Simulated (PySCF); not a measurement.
An element was calculated at PBE (PySCF 2.14, spin-free X2C, a triple-zeta basis, no spin-orbit coupling), in the ground configurations that NIST lists.

- electron affinity: 3.078 eV
- first ionisation energy: 9.954 eV
- second ionisation energy: 17.722 eV
- third ionisation energy: 28.630 eV
- polarisability of the atom: 41.5 bohr³

Which element is it?

Astatine (At, Z = 85), in aug-cc-pVTZ-DK3. NIST lists 9.318, 17.88 ± 0.02, 26.58 ± 0.05 eV for these ionisation energies.
